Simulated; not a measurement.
All values below come from HSE06/cc-pVTZ // B3LYP-D3(BJ)/def2-TZVP.

Input:
```yaml
crystal:
  periodic: [false, false, false]
  atoms:
    - { symbol: C, position_ang: [0.996362, 1.096307, 0.007882] }
    - { symbol: C, position_ang: [1.656858, -0.111702, -0.01601] }
    - { symbol: C, position_ang: [0.839867, -1.2201, -0.025584] }
    - { symbol: C, position_ang: [-0.533051, -1.187341, -0.013218] }
    - { symbol: C, position_ang: [-1.133734, 0.076436, 0.010952] }
    - { symbol: C, position_ang: [-0.368517, 1.248123, 0.02196] }
    - { symbol: H, position_ang: [2.738673, -0.184646, -0.026451] }
    - { symbol: H, position_ang: [-1.136119, -2.085402, -0.02155] }
    - { symbol: H, position_ang: [-2.215009, 0.14934, 0.021376] }
    - { symbol: H, position_ang: [-0.845329, 2.218985, 0.040642] }
basis:
  gaussian: { orbitals: cc-pVTZ }
hamiltonian:
  xc: hse06
magnetization:
  spin_polarized: true
  initial_magnetization: 2
```

Output:

```
WARN dft: RAYON_NUM_THREADS=2 ignored (pool sized by the plan → 2); use --threads N
Functional definition: HSE06
1278 factors; their error is unknown
103 factors; integrals over basis functions are off by at most 3.8e-7 eV
mean field evaluation 1: about -6268.8066 eV, gradient 4.0e1 eV
mean field evaluation 2: about -6266.1060 eV, gradient 4.6e1 eV
mean field evaluation 4: about -6276.2539 eV, gradient 5.0e0 eV
mean field evaluation 8: about -6276.3948 eV, gradient 2.1e-1 eV
mean field evaluation 16: about -6276.3917 eV, gradient 8.3e-4 eV
mean field -6276.39173093 eV, -230.6531418204 hartree, gradient 3.7e-5 eV, S^2 2.030147; 0 other end points of the search recorded, 0 dependent functions left out
reference -6276.39176488 eV, -230.6531430683 hartree; 21, 19 occupied and 215, 217 virtual orbitals, 1278 factors
Total energy: -6276.39176488 eV, -230.6531430683 hartree
```
